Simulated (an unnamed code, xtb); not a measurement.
Pulling on the C4–H5 bond in CH5Bi (SMILES [CH3][BiH2]) (multiplicity 1 held, fragments rigid). Energies count from the point at 1.088 Å.
Geometry at that point (charge 0, multiplicity 1):
```json
[
 {"atom": "Bi", "x (Å)": "-0.1144", "y (Å)": "-0.1388", "z (Å)": "0.1427"},
 {"atom": "H", "x (Å)": "0.1011", "y (Å)": "-1.4563", "z (Å)": "-1.0658"},
 {"atom": "H", "x (Å)": "-1.6344", "y (Å)": "0.3793", "z (Å)": "-0.6723"},
 {"atom": "C", "x (Å)": "1.1592", "y (Å)": "1.3240", "z (Å)": "-1.0635"},
 {"atom": "H", "x (Å)": "0.9950", "y (Å)": "2.3241", "z (Å)": "-0.6682"},
 {"atom": "H", "x (Å)": "0.8759", "y (Å)": "1.2806", "z (Å)": "-2.1106"},
 {"atom": "H", "x (Å)": "2.2039", "y (Å)": "1.0455", "z (Å)": "-0.9423"}
]
```

```json
[
 {"level": "GFN2-xTB", "energy at R = 3.481 Å (kcal/mol)": "133.40", "cost": "-"},
 {"level": "R-HF/def2-SVP", "energy at R = 3.481 Å (kcal/mol)": "187.51", "cost": "-"},
 {"level": "U-HF/def2-SVP", "energy at R = 3.481 Å (kcal/mol)": "90.44", "cost": "-"},
 {"level": "R-MP2/def2-SVP", "energy at R = 3.481 Å (kcal/mol)": "149.90", "cost": "-"},
 {"level": "U-MP2/def2-SVP", "energy at R = 3.481 Å (kcal/mol)": "112.86", "cost": "-"},
 {"level": "R-SCS-MP2/def2-SVP", "energy at R = 3.481 Å (kcal/mol)": "142.89", "cost": "-"},
 {"level": "U-SCS-MP2/def2-SVP", "energy at R = 3.481 Å (kcal/mol)": "113.82", "cost": "-"},
 {"level": "R-CCSD/def2-SVP", "energy at R = 3.481 Å (kcal/mol)": "124.18", "cost": "-"},
 {"level": "U-CCSD/def2-SVP", "energy at R = 3.481 Å (kcal/mol)": "112.29", "cost": "-"},
 {"level": "R-CCSD(T)/def2-SVP", "energy at R = 3.481 Å (kcal/mol)": "98.73", "cost": "-"},
 {"level": "U-CCSD(T)/def2-SVP", "energy at R = 3.481 Å (kcal/mol)": "112.91", "cost": "-"},
 {"level": "R-CCSDT/def2-SVP", "energy at R = 3.481 Å (kcal/mol)": "112.92", "cost": "-"},
 {"level": "R-CCSDT(Q)/def2-SVP", "energy at R = 3.481 Å (kcal/mol)": "111.68", "cost": "-"},
 {"level": "CASSCF(2,2)/def2-SVP", "energy at R = 3.481 Å (kcal/mol)": "101.67", "cost": "-"},
 {"level": "SC-NEVPT2 on CASSCF(2,2)/def2-SVP", "energy at R = 3.481 Å (kcal/mol)": "111.72", "cost": "×2"},
 {"level": "FIC-NEVPT4(SD) on CASSCF(2,2)/def2-SVP", "energy at R = 3.481 Å (kcal/mol)": "112.05", "cost": "×1"},
 {"level": "FIC-MRCISD on CASSCF(2,2)/def2-SVP", "energy at R = 3.481 Å (kcal/mol)": "110.98", "cost": "-"},
 {"level": "FIC-MRCISD+Q on CASSCF(2,2)/def2-SVP", "energy at R = 3.481 Å (kcal/mol)": "111.99", "cost": "×1"}
]
```

The rows run from 90.44 (U-HF/def2-SVP) to 187.51 kcal/mol (R-HF/def2-SVP). In def2-SVP the value moves U-HF 90.44, U-MP2 112.86, U-CCSD 112.29, U-CCSD(T) 112.91, a shift of 22.47 from U-HF to U-CCSD(T). At this stretch R-CCSD (124.18) ends too high and R-CCSD(T) (98.73) falls too low, against 111.99 from FIC-MRCISD+Q: both are failures of these methods on a closed-shell reference as the bond breaks, not the bond's true energy.

Restricted levels (R-, RO-) in cc, def2 and unpolarised 6-31G sets keep to the state of the molecule at rest. Unrestricted levels (U-) break spin symmetry where that is lower. Active spaces are followed from a long bond inwards. Levels need not reach the same state.

Cores are frozen in the correlated methods. Filled d and f shells under p-block atoms count as core.

Doubts at one or more of the structures used: a restricted determinant that unrestricted orbitals would lower (R-HF/def2-SVP, R-MP2/def2-SVP, R-SCS-MP2/def2-SVP, R-CCSD/def2-SVP, R-CCSD(T)/def2-SVP, R-CCSDT/def2-SVP, R-CCSDT(Q)/def2-SVP); a spin-contaminated determinant (U-HF/def2-SVP, U-MP2/def2-SVP, U-SCS-MP2/def2-SVP, U-CCSD/def2-SVP, U-CCSD(T)/def2-SVP); other coupled-cluster roots lie near (R-CCSD/def2-SVP, R-CCSD(T)/def2-SVP, R-CCSDT/def2-SVP, R-CCSDT(Q)/def2-SVP); T1 above 0.05 (R-CCSD/def2-SVP, R-CCSD(T)/def2-SVP, R-CCSDT/def2-SVP, R-CCSDT(Q)/def2-SVP).

Programs: the unnamed code with Gaussian orbitals; xtb for the GFN methods. Each number belongs to the level named beside it. In def2 rows elements past Kr take small-core potentials, without spin–orbit coupling. The GFN methods have no spin term and hold the electronic entropy of 300 K.

Costs are rough ratios of core time to FIC-NEVPT4(SD) on CASSCF(2,2)/def2-SVP (about 5 s over the structures, on one shared machine); a dash marks a level with no comparable run of its own.
